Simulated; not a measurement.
Harmonic frequencies (cm⁻¹) at PBE0-D4/def2-TZVP from the program: 106, 363, 432, 480, 635, 2001.

(1) Which molecule is it?
A. `C[O][AlH][Br]`
B. `C[Se][Al]([F])[F]`
C. `[NH2][Al]([F])[SH]`
D. `[Br][AlH][Br]`

Results:

(1) D.

Wall-clock times of runs on species here: PBE0-D4/def2-TZVP vibrational analysis (4 runs), 33 s to 2 min each. They ran on 2 to 4 threads of Arm Neoverse V1 or Arm Neoverse V2 (where recorded). Some shared hosts; development build.
